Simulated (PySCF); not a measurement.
The aim was a calculation of C4H10O2, charge +1, doublet, geometry from GFN2-xTB (a state made from the parent by changing its charge; the spin is typed, not shown lowest) with BLYP/6-31G run with PySCF.

Here is a job for PySCF.
```python
from pyscf import gto, scf, dft

mol = gto.Mole()
mol.atom = '''
    C     1.93872063    0.92530331    0.48462430
    O     0.88704887    0.79947746   -0.43701396
    C     0.63790846   -0.44199274   -0.96608350
    C    -0.37598838   -1.26384557   -0.04832548
    O    -1.59010730   -0.64014345   -0.03136742
    C    -1.71570750    0.49922645    0.74757979
    H     1.86858279    0.19551452    1.30005262
    H     1.89829299    1.93885303    0.88120230
    H     2.90357128    0.77084822   -0.01367299
    H     1.53644868   -1.06164442   -1.05881100
    H     0.14627399   -0.29941004   -1.93267344
    H    -0.50564688   -2.24863120   -0.50265478
    H     0.08568632   -1.33898574    0.94695391
    H    -2.74634723    0.84400213    0.66501583
    H    -1.43811675    0.32868410    1.79591410
    H    -1.03387690    1.28394864    0.35895398
'''
mol.basis = '6-31g'
mol.charge = 1
mol.spin = 1
mol.verbose = 4
mol.build()

mf = dft.UKS(mol)
mf0 = mf
mf = mf0.density_fit(auxbasis='def2-universal-jkfit')
mf0.xc = 'blyp'
mf.kernel()
```

The log (banner, timings and long lists left out):

```
PySCF version 2.14.0

[INPUT] verbose = 4
[INPUT] num. atoms = 16
[INPUT] num. electrons = 49
[INPUT] charge = 1
[INPUT] spin (= nelec alpha-beta = 2S) = 1
[INPUT] symmetry False subgroup None
[INPUT] Mole.unit = angstrom
[INPUT] Symbol           X                Y                Z      unit          X                Y                Z       unit  Magmom
[INPUT]  1 C      1.938720630000   0.925303310000   0.484624300000 AA    3.663651022744   1.748569838054   0.915807200309 Bohr   0.0
[INPUT]  2 O      0.887048870000   0.799477460000  -0.437013960000 AA    1.676279423405   1.510793442163  -0.825836697012 Bohr   0.0
[INPUT]  3 C      0.637908460000  -0.441992740000  -0.966083500000 AA    1.205472281943  -0.835245227646  -1.825633228461 Bohr   0.0
[INPUT]  4 C     -0.375988380000  -1.263845570000  -0.048325480000 AA   -0.710515064219  -2.388321991045  -0.091321922038 Bohr   0.0
[INPUT]  5 O     -1.590107300000  -0.640143450000  -0.031367420000 AA   -3.004867305672  -1.209695800934  -0.059275833034 Bohr   0.0
[INPUT]  6 C     -1.715707500000   0.499226450000   0.747579790000 AA   -3.242217284862   0.943401264639   1.412721059360 Bohr   0.0
[INPUT]  7 H      1.868582790000   0.195514520000   1.300052620000 AA    3.531109714176   0.369468896176   2.456743399323 Bohr   0.0
[INPUT]  8 H      1.898292990000   1.938853030000   0.881202300000 AA    3.587253855282   3.663901222483   1.665231007337 Bohr   0.0
[INPUT]  9 H      2.903571280000   0.770848220000  -0.013672990000 AA    5.486954502353   1.456692019408  -0.025838206404 Bohr   0.0
[INPUT] 10 H      1.536448680000  -1.061644420000  -1.058811000000 AA    2.903467209650  -2.006217195473  -2.000862807677 Bohr   0.0
[INPUT] 11 H      0.146273990000  -0.299410040000  -1.932673440000 AA    0.276417780247  -0.565802974545  -3.652223489821 Bohr   0.0
[INPUT] 12 H     -0.505646880000  -2.248631200000  -0.502654780000 AA   -0.955534118941  -4.249297123152  -0.949879869404 Bohr   0.0
[INPUT] 13 H      0.085686320000  -1.338985740000   0.946953910000 AA    0.161923677422  -2.530316333298   1.789483542486 Bohr   0.0
[INPUT] 14 H     -2.746347230000   0.844002130000   0.665015830000 AA   -5.189844107658   1.594932874250   1.256697787200 Bohr   0.0
[INPUT] 15 H     -1.438116750000   0.328684100000   1.795914100000 AA   -2.717646792650   0.621122930499   3.393785792245 Bohr   0.0
[INPUT] 16 H     -1.033876900000   1.283948640000   0.358953980000 AA   -1.953744187514   2.426311287608   0.678324713523 Bohr   0.0

nuclear repulsion = 268.60500527099
number of shells = 50
number of NR pGTOs = 172
number of NR cGTOs = 74
basis = 6-31g
ecp = {}

******** <class 'pyscf.df.df_jk.DFUKS'> ********
method = DFUKS
initial guess = minao
damping factor = 0
level_shift factor = 0
DIIS = <class 'pyscf.scf.diis.CDIIS'>
diis_start_cycle = 1
diis_space = 8
diis_damp = 0
SCF conv_tol = 1e-09
SCF conv_tol_grad = None
SCF max_cycles = 50
direct_scf = False
number electrons alpha = 25  beta = 24
XC library pyscf.dft.libxc version 7.1.2
    S. Lehtola, C. Steigemann, M. J. T. Oliveira, and M. A. L. Marques,  SoftwareX 7, 1–5 (2018)
XC functionals = LDA,VWN
    P. A. M. Dirac,  Math. Proc. Cambridge Philos. Soc. 26, 376 (1930)
    F. Bloch,  Z. Phys. 57, 545 (1929)
    S. H. Vosko, L. Wilk, and M. Nusair,  Can. J. Phys. 58, 1200 (1980)
radial grids:
    Treutler-Ahlrichs [JCP 102, 346 (1995); DOI:10.1063/1.469408] (M4) radial grids

becke partition: Becke, JCP 88, 2547 (1988); DOI:10.1063/1.454033
pruning grids: <function nwchem_prune>
grids dens level: 3
symmetrized grids: False
atomic radii adjust function: <function treutler_atomic_radii_adjust>
small_rho_cutoff = 0
Set gradient conv threshold to 3.16228e-05
tot grids = 182720
init E= -306.69717425936

cycle= 1 E= -305.821575138797  delta_E= 0.876  |g|= 0.344  |ddm|= 2.47
cycle= 2 E= -305.665799546033  delta_E= 0.156  |g|= 0.708  |ddm|= 1.04
cycle= 3 E= -305.844922139049  delta_E= -0.179  |g|= 0.245  |ddm|= 0.836
cycle= 4 E= -305.868016766059  delta_E= -0.0231  |g|= 0.125  |ddm|= 0.401
cycle= 5 E= -305.875761280556  delta_E= -0.00774  |g|= 0.0235  |ddm|= 0.153
cycle= 6 E= -305.876016174765  delta_E= -0.000255  |g|= 0.00523  |ddm|= 0.0229
cycle= 7 E= -305.876028074633  delta_E= -1.19e-05  |g|= 0.00246  |ddm|= 0.00738
cycle= 8 E= -305.876031470908  delta_E= -3.4e-06  |g|= 0.000476  |ddm|= 0.00317
cycle= 9 E= -305.876031609798  delta_E= -1.39e-07  |g|= 0.000135  |ddm|= 0.000799
cycle= 10 E= -305.876031619141  delta_E= -9.34e-09  |g|= 7.53e-05  |ddm|= 0.000255
cycle= 11 E= -305.876031622216  delta_E= -3.08e-09  |g|= 3.06e-05  |ddm|= 0.00011
cycle= 12 E= -305.876031622706  delta_E= -4.9e-10  |g|= 4.16e-06  |ddm|= 3.75e-05
Extra cycle  E= -305.876031622564  delta_E= 1.43e-10  |g|= 1.76e-05  |ddm|= 2.33e-05
converged SCF energy = -305.876031622564  <S^2> = 0.75093179  2S+1 = 2.0009316
```

Task: What went wrong, and how is it mended?

Result: xc was set on the first object after density_fit() had made a second one. The run ends without an error, but with the wrong result: -305.87603 Eh against -308.32977 Eh for the correct input (2.45 Eh). Signs: functional in use LDA,VWN in place of blyp. Mend: set xc ahead of density_fit(), or leave density fitting out, as the correct input below does.
```diff
 mf = dft.UKS(mol)
-mf0 = mf
-mf = mf0.density_fit(auxbasis='def2-universal-jkfit')
-mf0.xc = 'blyp'
+mf.xc = 'blyp'
 mf.kernel()
```
